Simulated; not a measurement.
An input meant for Au(PMe3)H (C3H10AuP) (charge 0, singlet; atoms displaced at random, 0.03 Å in each coordinate; with a point charge).

```yaml
crystal:
  periodic: [false, false, false]
  atoms:
    - {symbol: Au, position_ang: [-0.000764, -0.011321, -2.624651]}
    - {symbol: C, position_ang: [1.272020, -1.040507, 0.528410]}
    - {symbol: C, position_ang: [0.279082, 1.605772, 0.473200]}
    - {symbol: C, position_ang: [-1.538748, -0.590155, 0.426721]}
    - {symbol: P, position_ang: [0.027310, -0.010823, -0.248426]}
    - {symbol: H, position_ang: [1.220024, -0.985316, 1.603698]}
    - {symbol: H, position_ang: [2.269030, -0.735205, 0.117250]}
    - {symbol: H, position_ang: [1.166520, -2.108139, 0.157266]}
    - {symbol: H, position_ang: [1.247635, 2.042034, 0.158581]}
    - {symbol: H, position_ang: [-0.521274, 2.335416, 0.152908]}
    - {symbol: H, position_ang: [0.223263, 1.582235, 1.641053]}
    - {symbol: H, position_ang: [-2.277429, 0.002506, 0.151426]}
    - {symbol: H, position_ang: [-1.761387, -1.607079, 0.099004]}
    - {symbol: H, position_ang: [-1.532021, -0.558947, 1.599154]}
    - {symbol: H, position_ang: [-0.048529, 0.008990, -4.309597]}
basis:
  gaussian: {orbitals: def2-SVP, point_charges: [{charge: 2.00, position_ang: [5.375, 0.497, -0.254]}]}
total_charge: -1
magnetization: {spin_polarized: true, initial_magnetization: 1}
hamiltonian: {xc: {name: wB97X}}
scf: {omitted_lower_state_checks: [starts]}
output: {forces: true}
```

```sh
$ dft run in.yaml --threads 4 --pin off --events-out ev --progress --plain --max-ram 4787MiB
```

Shortened log:

```
Functional definition: wB97X
1445 factors; integrals over basis functions are off by at most 1.5e-3 eV
428 factors; integrals over basis functions are off by at most 8.2e-6 eV
mean field evaluation 1: about -16252.4525 eV, gradient 2.7e1 eV
mean field evaluation 2: about -16254.6981 eV, gradient 2.0e1 eV
mean field evaluation 4: about -16256.4152 eV, gradient 9.2e-1 eV
mean field evaluation 8: about -16256.7266 eV, gradient 1.4e-1 eV
mean field evaluation 16: about -16256.7274 eV, gradient 3.9e-3 eV
a density is far from that of the atoms, so the factors are made again for it
1485 factors; integrals over basis functions are off by at most 1.5e-3 eV
428 factors; integrals over basis functions are off by at most 8.2e-6 eV
mean field -16256.72733803 eV, -597.4237104669 hartree, gradient 3.2e-5 eV, S^2 0.751596; 0 other end points of the search recorded, 0 dependent functions left out
reference -16256.72730477 eV, -597.4237092448 hartree; 32, 31 occupied and 110, 111 virtual orbitals, 1485 factors
Total energy: -16256.72730477 eV, -597.4237092448 hartree
Atom 0 at    -0.000764    -0.011321    -2.624651 Å, force     0.511323     0.113295    -0.565218 eV/Å
Atom 1 at     1.272020    -1.040507     0.528410 Å, force     0.277414    -1.409585    -1.538346 eV/Å
Atom 2 at     0.279082     1.605772     0.473200 Å, force    -0.690545     1.692977     2.162838 eV/Å
Atom 3 at    -1.538748    -0.590155     0.426721 Å, force     3.370151    -2.647150     4.100477 eV/Å
Atom 4 at     0.027310    -0.010823    -0.248426 Å, force     0.091090    -0.708149    -1.345421 eV/Å
Atom 5 at     1.220024    -0.985316     1.603698 Å, force     0.028996    -0.057467     0.970334 eV/Å
Atom 6 at     2.269030    -0.735205     0.117250 Å, force     2.263381     1.335220     0.351854 eV/Å
Atom 7 at     1.166520    -2.108139     0.157266 Å, force    -0.063652     0.907102     0.476985 eV/Å
Atom 8 at     1.247635     2.042034     0.158581 Å, force    -0.059439    -0.319085     0.086450 eV/Å
Atom 9 at    -0.521274     2.335416     0.152908 Å, force     0.579128    -0.661375     0.106129 eV/Å
Atom 10 at     0.223263     1.582235     1.641053 Å, force     0.235427    -0.030317    -1.780591 eV/Å
Atom 11 at    -2.277429     0.002506     0.151426 Å, force    -4.067142     3.226959    -1.719467 eV/Å
Atom 12 at    -1.761387    -1.607079     0.099004 Å, force     0.083818    -0.250486    -0.078331 eV/Å
Atom 13 at    -1.532021    -0.558947     1.599154 Å, force     0.066690    -0.246002    -1.879150 eV/Å
Atom 14 at    -0.048529     0.008990    -4.309597 Å, force     0.027832    -0.013902     0.777156 eV/Å
Dipole moment:    -2.434804     0.223528     0.250062 e Å
Checks for a lower state left out: starts
```

**Question.** What is wrong with this run?

**Answer.** The charge is far from what the species holds (-1 typed, 0 meant). The calculation finished and met its thresholds. The result belongs to that input, not to the species as meant. The highest occupied level of an anion often lies above zero with these methods, and sets without diffuse functions describe the outer electron poorly.

Run time: the run behind this (15 atoms in its input) took 25 s (wall time) on 4 threads of Arm Neoverse V1. The host was shared, and the program was a development build.
